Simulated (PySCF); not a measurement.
From one molecule to another.

First species: H3Si(SH), H₄SSi.
Numbering: `[SiH3:1][SH:2]` (hydrogens: H3, H4, H5 on Si1; H6 on S2)

Cartesian coordinates in Å at the PBE0-D3(BJ)/def2-TZVP level; atoms count from 1:
```xyz
6
H4SSi angstrom
Si    -0.487   -0.096    0.006
S      1.465    0.746   -0.206
H     -0.696   -0.661    1.363
H     -1.416    1.037   -0.219
H     -0.735   -1.162   -0.998
H      2.110   -0.409    0.027
```

Second species: 2-bromo-1,1,1,2-tetrafluoroethane, C₂HBrF₄.
Geometry (PBE0-D3(BJ)/def2-TZVP, Å), atoms numbered from 1 in this order:
```xyz
8
C2HBrF4 angstrom
F      0.4812    1.6906   -0.1247
C      0.2537    0.5158    0.4933
Br     1.8914   -0.1961    1.2107
C     -0.3724   -0.4553   -0.5104
F      0.4288   -0.7120   -1.5334
F     -0.6860   -1.5992    0.0922
F     -1.4964    0.0845   -0.9863
H     -0.4311    0.6609    1.3289
```

Levels: B97-2/pcSseg-2 for dipole moment, HOMO energy, LUMO energy and HOMO–LUMO gap; PBE0-D3(BJ)/def2-TZVP for rotational constant A and rotational constant C. Geometries: PBE0-D3(BJ)/def2-TZVP. Each structure is a single optimised conformer of the isolated species, non-relativistic unless stated. Electronic properties by PySCF.

The conformers computed, where there is a choice (atom-mapped SMILES and torsion angles):
- `[F:1][C@H:2]([Br:3])[C:4]([F:5])([F:6])[F:7]`: F1–C2–C4–F5 62°

| property | column X | column Y |
| --- | --- | --- |
| dipole moment | 1.19 D | 1.38 D |
| HOMO energy | -7.30 eV | -8.63 eV |
| LUMO energy | -0.06 eV | -0.87 eV |
| HOMO–LUMO gap | 7.24 eV | 7.76 eV |
| rotational constant A | 65.970 GHz | 3.070 GHz |
| rotational constant C | 6.170 GHz | 0.999 GHz |

**Question.** Which column belongs to which species?

**Answer.** Column X is the first species and column Y the second. The first has 6 atoms and 34 electrons, the second 8 and 84.

**Question.** How does each property change from the first species to the second?

**Answer.** dipole moment +0.19 D; HOMO energy -1.33 eV; LUMO energy -0.81 eV; HOMO–LUMO gap +0.52 eV; rotational constant A -62.900 GHz; rotational constant C -5.171 GHz.

On the first: A dipole of 1.19 D is allowed in Cs, and pure rotational transitions are dipole-allowed. The dipole equals about 4.0 × 10⁻³⁰ C·m (1 D = 3.33564 × 10⁻³⁰ C·m). Geometry: PBE0-D3(BJ)/def2-TZVP; no solvent, vibrations or thermal averaging.

On the second: In atomic units the dipole is 0.54 e·bohr (1 au = 2.5417 D). A dipole of 1.38 D is allowed in C1, and pure rotational transitions are dipole-allowed. Isolated species at its PBE0-D3(BJ)/def2-TZVP geometry, gas phase. Relativistic effects, spin–orbit coupling among them, are left out although an element past zinc is present.

Wall times with 6 to 8 atoms in the input: B97-2/pcSseg-2 NMR shielding (2 runs), 7.7 to 40 s each; PBE0-D3(BJ)/def2-TZVP geometry optimisation (2 runs), 15 s to 2.6 min each. They ran on one thread of Arm Neoverse N1 or Intel Xeon Platinum 8375C. This isn't a like-for-like benchmark. The hosts were shared with other jobs.
